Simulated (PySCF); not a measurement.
AtO and its ions

r²SCAN; At aug-cc-pVDZ-PP with ECP60, O aug-cc-pVDZ; scalar-relativistic core potentials (PySCF 2.14). Neutral (UKS): doublet (π ↑), Re = 2.022 Å, ωe = 618 cm⁻¹, De = 2.35 eV, HOMO -6.02 eV, LUMO -5.18 eV.

AtO⁻ (UKS): singlet (closed shell), Re = 2.080 Å, ωe = 552 cm⁻¹. The energies at the minima are -337.70636 hartree for AtO and -337.78873 for AtO⁻.

**Question.** Work out the adiabatic electron affinity, without and with harmonic zero-point energies (1 hartree = 27.2114 eV, 1 eV = 8065.5 cm⁻¹), and the change of the bond length.

**Answer.** At r²SCAN: 0.08237 hartree = 2.241 eV between the minima; the zero-point term (618.0 − 552.0)/2 cm⁻¹ = +0.004 eV makes it 2.245 eV. Re changes by +5.8 pm against the neutral. The electron enters a π orbital, and the longer bond of the ion fits an antibonding orbital, or a change in how ionic the bond is.

These are scalar-relativistic numbers at best; spin–orbit coupling would shift them, the dissociation energy most. The highest Kohn–Sham level is positive in this anion. Much of that is self-interaction error, but it also means that the finite basis helps to hold the extra electron. States were picked by a PBE0 search and need not be the measured ground states.
